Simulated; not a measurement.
Cd IV, configuration [Ar] 3d10 4s2 4p4 4d9 5s2 (not the ground configuration). Calculated with a radial shooting solver on a logarithmic mesh with Libxc functionals: scalar-relativistic Kohn-Sham, r2SCAN, spin-polarised, spherical densities, finite nucleus; open shells are filled with parallel spins first (spin-orbit coupling, left out, can overturn this in heavy ions); meta-GGA in the generalised Kohn-Sham scheme; Fermi nuclear charge, rms radius 4.6087 fm.

Normalised radial functions P(r) = r R(r), r in bohr:

r         4s down  4p down    4d up
0.002819   0.1199   0.0053   0.0000
0.003229   0.1332   0.0068   0.0000
0.003729   0.1485   0.0088   0.0001
0.004307   0.1648   0.0113   0.0001
0.004934   0.1810   0.0144   0.0002
0.005699   0.1987   0.0185   0.0002
0.006581   0.2165   0.0237   0.0004
0.00754    0.2330   0.0300   0.0005
0.008708   0.2494   0.0383   0.0008
0.01006    0.2636   0.0488   0.0012
0.01152    0.2740   0.0611   0.0017
0.01331    0.2802   0.0771   0.0025
0.01537    0.2798   0.0966   0.0037
0.01761    0.2714   0.1188   0.0054
0.02033    0.2521   0.1466   0.0078
0.02348    0.2200   0.1791   0.0114
0.0269     0.1762   0.2139   0.0162
0.03107    0.1145   0.2544   0.0233
0.03588    0.0371   0.2975   0.0332
0.04111   -0.0488   0.3383   0.0459
0.04748   -0.1493   0.3782   0.0640
0.05483   -0.2525   0.4097   0.0881
0.06282   -0.3432   0.4261   0.1174
0.07255   -0.4191   0.4221   0.1565
0.08378   -0.4594   0.3886   0.2044
0.09599   -0.4509   0.3237   0.2577
0.1109    -0.3813   0.2159   0.3211
0.128     -0.2448   0.0692   0.3882
0.1467    -0.0606  -0.0974   0.4499
0.1694     0.1729  -0.2872   0.5053
0.1956     0.4101  -0.4649   0.5401
0.2241     0.5943  -0.5921   0.5434
0.2589     0.6987  -0.6512   0.5039
0.2989     0.6694  -0.6051   0.4111
0.3425     0.5020  -0.4533   0.2711
0.3955     0.1903  -0.1868   0.0720
0.4568    -0.2119   0.1562  -0.1661
0.5233    -0.6094   0.5041  -0.4080
0.6044    -0.9706   0.8385  -0.6537
0.698     -1.1994   1.0783  -0.8582
0.7997    -1.2627   1.1839  -0.9875
0.9236    -1.1737   1.1594  -1.0399
1.067     -0.9695   1.0193  -1.0052
1.222     -0.7290   0.8217  -0.9059
1.411     -0.4817   0.5925  -0.7537
1.63      -0.2822   0.3848  -0.5815
1.867     -0.1516   0.2315  -0.4236
2.157     -0.0687   0.1206  -0.2792
2.491     -0.0270   0.0554  -0.1679
2.853     -0.0096   0.0234  -0.0946
3.295     -0.0027   0.0081  -0.0461
3.806     -0.0006   0.0024  -0.0197
4.36      -0.0001   0.0006  -0.0077
5.035     0.0000   0.0001  -0.0024
5.815     0.0000   0.0000  -0.0006
6.662     0.0000   0.0000  -0.0001
7.694     0.0000   0.0000  0.0000

4s down: eigenvalue -156.13 eV, 3 radial nodes at r = 0.0381, 0.153, 0.425 bohr, <r> = 0.867 bohr, 90 % of the charge inside 1.25 bohr. 4p down: eigenvalue -115.41 eV, 2 radial nodes at r = 0.136, 0.429 bohr, <r> = 0.937 bohr, 90 % of the charge inside 1.37 bohr. 4d up: eigenvalue -59.610 eV, 1 radial node at r = 0.414 bohr, <r> = 1.11 bohr, 90 % of the charge inside 1.70 bohr.

Time and hardware: the calculation behind this took 0.26 s of wall time on one thread (processor not recorded).
